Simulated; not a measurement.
Results of a calculation; reference values are marked as such.
All-electron atom: Rn5+ in [Hg] 6p1.

Code: a radial shooting solver on a logarithmic mesh with Libxc functionals. Model: Dirac Kohn-Sham, PBE, spin-unpolarised, spherical densities, finite nucleus; open shells fill j = l - 1/2 first; Fermi nuclear charge, rms radius 5.6915 fm.

Energy parts (eV):
total: -642365.87
kinetic: 760955.35
electron-nucleus: -1631900.44
Hartree: 240075.13
exchange-correlation: -11495.91

Orbitals (lengths in bohr, moments of r in powers of bohr; r(90%) holds 90 % of the orbital's charge):
1s1/2: occ. 2; eigenvalue (eV) -98412.53; r(90%) 0.0277
2s1/2: occ. 2; eigenvalue (eV) -17951.08; r(90%) 0.0985
2p1/2: occ. 2; eigenvalue (eV) -17283.14; r(90%) 0.0857
2p3/2: occ. 4; eigenvalue (eV) -14532.65; r(90%) 0.0982
3s1/2: occ. 2; eigenvalue (eV) -4444.564; r(90%) 0.240
3p1/2: occ. 2; eigenvalue (eV) -4139.278; r(90%) 0.231
3p3/2: occ. 4; eigenvalue (eV) -3517.197; r(90%) 0.255
3d3/2: occ. 4; eigenvalue (eV) -3018.046; r(90%) 0.229
3d5/2: occ. 6; eigenvalue (eV) -2887.788; r(90%) 0.236
4s1/2: occ. 2; eigenvalue (eV) -1102.372; r(90%) 0.511
4p1/2: occ. 2; eigenvalue (eV) -967.3761; r(90%) 0.517
4p3/2: occ. 4; eigenvalue (eV) -810.9942; r(90%) 0.566
4d3/2: occ. 4; eigenvalue (eV) -591.6572; r(90%) 0.583
4d5/2: occ. 6; eigenvalue (eV) -562.5130; r(90%) 0.599
4f5/2: occ. 6; eigenvalue (eV) -276.2318; r(90%) 0.634
4f7/2: occ. 8; eigenvalue (eV) -269.1853; r(90%) 0.643
5s1/2: occ. 2; eigenvalue (eV) -256.6724; r(90%) 1.09
5p1/2: occ. 2; eigenvalue (eV) -207.6544; r(90%) 1.16
5p3/2: occ. 4; eigenvalue (eV) -174.8567; r(90%) 1.28
5d3/2: occ. 4; eigenvalue (eV) -104.1317; r(90%) 1.53
5d5/2: occ. 6; eigenvalue (eV) -99.6045; r(90%) 1.58
6s1/2: occ. 2; eigenvalue (eV) -72.8109; r(90%) 2.42
6p1/2: occ. 1; eigenvalue (eV) -59.1797; r(90%) 2.70
6p3/2: occ. 0; eigenvalue (eV) -53.4387; r(90%) 2.94

The highest occupied level is 6p1/2 at -59.180 eV. The density falls to 0.001 e/bohr^3 at r = 3.24 bohr. The electron density at the nucleus is 3.76e+06 e/bohr^3.

Time and hardware: the calculation behind this took 0.17 s on one thread (processor not recorded).
